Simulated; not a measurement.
The numbers below are computed, except where a source is named.
Species: Db IV. Configuration: [Xe] 4f14 5d10 5f14 6s1 6p6 6d2 6f1 (not the ground configuration).

Level of theory: scalar-relativistic Kohn-Sham, PBEsol, spin-polarised, spherical densities, finite nucleus; open shells are filled with parallel spins first (spin-orbit coupling, left out, can overturn this in heavy ions); Fermi nuclear charge, rms radius 5.96 fm (estimated from 0.836 A^(1/3) + 0.57 fm) (a radial shooting solver on a logarithmic mesh with Libxc functionals).

Energy parts (eV):
total: -1073047.52
kinetic: 1350325.63
electron-nucleus: -2793896.90
Hartree: 386666.26
exchange-correlation: -16142.51

Orbitals (lengths in bohr, moments of r in powers of bohr; r(max) is where P^2 peaks; r(90%) holds 90 % of the orbital's charge):
orbital  occ.  eigenvalue (eV)  r(90%)   <1/r>      <r>    r(max)
1s up       1        -161617.2  0.0208   159.6  0.01106  0.006216
1s down     1        -161617.1  0.0208   159.6  0.01106  0.006216
2s up       1        -31927.48  0.0730   37.72  0.04636   0.03881
2s down     1        -31927.36  0.0730   37.72  0.04636   0.03881
2p up       3        -25037.58  0.0743   28.72  0.04521   0.03477
2p down     3        -25037.46  0.0743   28.72  0.04521   0.03477
3s up       1        -8419.261   0.177   13.66   0.1203    0.1112
3s down     1        -8419.177   0.177   13.66   0.1203    0.1112
3p up       3        -6560.711   0.192   11.19   0.1279    0.1176
3p down     3        -6560.627   0.192   11.19   0.1279    0.1176
3d up       5        -5270.792   0.181   10.19   0.1173   0.09689
3d down     5        -5270.691   0.181   10.19   0.1173   0.09689
4s up       1        -2335.377   0.368   5.989   0.2573    0.2464
4s down     1        -2335.238   0.368   5.989   0.2573    0.2464
4p up       3        -1731.972   0.409   5.038   0.2836    0.2704
4p down     3        -1731.824   0.409   5.038   0.2836    0.2704
4d up       5        -1240.466   0.431   4.531   0.2928    0.2728
4d down     5        -1240.301   0.431   4.531   0.2928    0.2728
4f up       7        -759.6597   0.428   4.186   0.2806    0.2315
4f down     7        -759.5018   0.428   4.186   0.2806    0.2315
5s up       1        -588.3227   0.725   2.805   0.5154    0.4961
5s down     1        -588.0387   0.725   2.805   0.5153    0.4961
5p up       3        -391.4906   0.836   2.347   0.5894    0.5604
5p down     3        -391.1930   0.835   2.347   0.5892    0.5604
5d up       5        -218.7295   0.976   1.984   0.6744    0.6209
5d down     5        -218.3117   0.974   1.986   0.6736    0.6208
5f up       7         -60.6990    1.37   1.479   0.8852    0.7212
5f down     7         -59.8441    1.36   1.488   0.8789    0.7194
6s up       1        -120.7475    1.56   1.218    1.101     1.019
6s down     0        -119.3271    1.55   1.223    1.097     1.017
6p up       3         -72.4862    1.96  0.9468    1.371     1.236
6p down     3         -70.6312    1.95  0.9520    1.364     1.232
6d up       2         -33.7732    2.83  0.6555    1.928     1.651
6d down     0         -31.5756    2.84  0.6573    1.925     1.641
6f up       1         -12.4117    5.82  0.3071    3.947     3.457

The highest occupied level is 6f up at -12.412 eV. The configuration is held as typed, so some empty levels lie below it. The density falls to 0.001 e/bohr^3 at r = 4.47 bohr. Spin moment in Bohr magnetons: 4. Summed over all electrons, <r^2> = 64.18 bohr^2, which gives a Langevin (diamagnetic) susceptibility term of -50.8 x 10^-6 cm^3/mol. The spin density at the nucleus is 6212 e/bohr^3 (1s 17, 2s 2, 3s 3, 4s 1, 5s 3, 6s 6185).

Run time: the run behind this took 0.49 s of wall time on one thread (processor not recorded).
